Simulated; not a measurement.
Born–Oppenheimer molecular dynamics of CH3BFO (7 atoms, charge 0, multiplicity 2). It starts from a relaxed structure.

Level of theory: UKS PBE-D4/6-31G* in the program.

```yaml
ensemble: NVT, Langevin thermostat
time_step: 0.5 fs
steps_asked: 150
set_temperature: 300 K
friction: 0.005 /fs
seed: 571691
```

First frame:

```xyz
7
Properties=species:S:1:pos:R:3
C -0.704 0.322 0.437
O 0.065 -0.557 -0.394
B 1.373 -0.311 -0.633
F 2.073 -1.141 -1.405
H -1.104 -0.258 1.285
H -0.095 1.159 0.818
H -1.546 0.718 -0.155
```

**Question.** What does the run give?

**Answer.** The run went to its last step.

| Property | Result |
| --- | --- |
| steps done | 150 |
| time covered | 75 fs |
| mean temperature over the second half | 185 K |
| spread of the potential energy over the second half | 6.5 meV per atom |
| mean potential energy of the second half above the start | 20.2 meV per atom |

The mean temperature of the second half is 38 % below the set value. A run of 0.075 ps of so small a system gives no equilibrium averages.

**Question.** What happens to the structure?

**Answer.** The same pairs are bonded in the first frame and the last. Pairs count as bonded within 1.25 times the sum of covalent radii (0.12 Å more for H–H). The details hang on the random start.

**Question.** How do temperature and energy run in time?

**Answer.** 
```json
{"time (fs)": "0.0", "T (K)": "257", "potential energy less start (eV)": "0.000"}
{"time (fs)": "3.5", "T (K)": "138", "potential energy less start (eV)": "0.102"}
{"time (fs)": "7.0", "T (K)": "76", "potential energy less start (eV)": "0.159"}
{"time (fs)": "10.5", "T (K)": "193", "potential energy less start (eV)": "0.056"}
{"time (fs)": "14.0", "T (K)": "183", "potential energy less start (eV)": "0.067"}
{"time (fs)": "17.5", "T (K)": "128", "potential energy less start (eV)": "0.144"}
{"time (fs)": "21.0", "T (K)": "162", "potential energy less start (eV)": "0.115"}
{"time (fs)": "24.5", "T (K)": "185", "potential energy less start (eV)": "0.111"}
{"time (fs)": "28.0", "T (K)": "183", "potential energy less start (eV)": "0.115"}
{"time (fs)": "31.5", "T (K)": "158", "potential energy less start (eV)": "0.150"}
{"time (fs)": "35.0", "T (K)": "200", "potential energy less start (eV)": "0.118"}
{"time (fs)": "38.5", "T (K)": "184", "potential energy less start (eV)": "0.128"}
{"time (fs)": "42.0", "T (K)": "138", "potential energy less start (eV)": "0.158"}
{"time (fs)": "45.5", "T (K)": "209", "potential energy less start (eV)": "0.117"}
{"time (fs)": "49.0", "T (K)": "224", "potential energy less start (eV)": "0.115"}
{"time (fs)": "52.5", "T (K)": "143", "potential energy less start (eV)": "0.183"}
{"time (fs)": "56.0", "T (K)": "210", "potential energy less start (eV)": "0.109"}
{"time (fs)": "59.5", "T (K)": "227", "potential energy less start (eV)": "0.098"}
{"time (fs)": "63.0", "T (K)": "93", "potential energy less start (eV)": "0.240"}
{"time (fs)": "66.5", "T (K)": "151", "potential energy less start (eV)": "0.190"}
{"time (fs)": "70.0", "T (K)": "270", "potential energy less start (eV)": "0.083"}
{"time (fs)": "73.5", "T (K)": "223", "potential energy less start (eV)": "0.123"}
```

The run took 4.7 min on 1 thread of Arm Neoverse V2, with other jobs on the host, peak memory 0.1 GiB.
